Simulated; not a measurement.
Results of a calculation; reference values are marked as such.
Species: the ytterbium ion Yb3+. Configuration: [Xe] 4f13. Level of theory: Dirac Kohn-Sham, PBE, spin-unpolarised, spherical densities, point nucleus; open shells fill j = l - 1/2 first (a radial shooting solver on a logarithmic mesh with Libxc functionals).

Radial electron density D(r) = 4 pi r^2 rho(r):

```
   r/bohr * D(r) (the largest magnitude, 125, reaches the edge; | marks zero)
 0.003555 |                *
 0.004105 |                   *
 0.004779 |                      *
 0.005519 |                          *
 0.006374 |                              *
 0.007361 |                                 *
  0.00857 |                                     *
 0.009897 |                                       *
  0.01143 |                                         *
   0.0132 |                                          *
  0.01524 |                                          *
  0.01775 |                                        *
   0.0205 |                                       *
  0.02367 |                                     *
  0.02734 |                                     *
  0.03157 |                                      *
  0.03675 |                                          *
  0.04245 |                                              *
  0.04902 |                                                   *
  0.05661 |                                                      *
  0.06538 |                                                      *
  0.07612 |                                                  *
   0.0879 |                                              *
   0.1015 |                                          *
   0.1172 |                                          *
   0.1354 |                                             *
   0.1576 |                                                 *
    0.182 |                                                *
   0.2102 |                                          *
   0.2428 |                                 *
   0.2804 |                         *
   0.3264 |                       *
    0.377 |                         *
   0.4354 |                           *
   0.5028 |                           *
   0.5807 |                      *
    0.676 |                *
   0.7807 |           *
   0.9017 |        *
    1.041 |      *
    1.212 |    *
      1.4 |   *
    1.617 |  *
    1.867 | *
    2.157 |*
    2.511 *
    2.899 *
    3.348 *
    3.867 *
    4.466 *
    5.199 *
```

D(r) has 4 maxima, at r = 0.0135, 0.0604, 0.168, 0.457 bohr, and minima at 0.0263, 0.110, 0.321 bohr, inside which lie 2.02, 11.16, 29.65 electrons.

Run time: the run behind this took 0.25 s of wall time on one thread (processor not recorded).
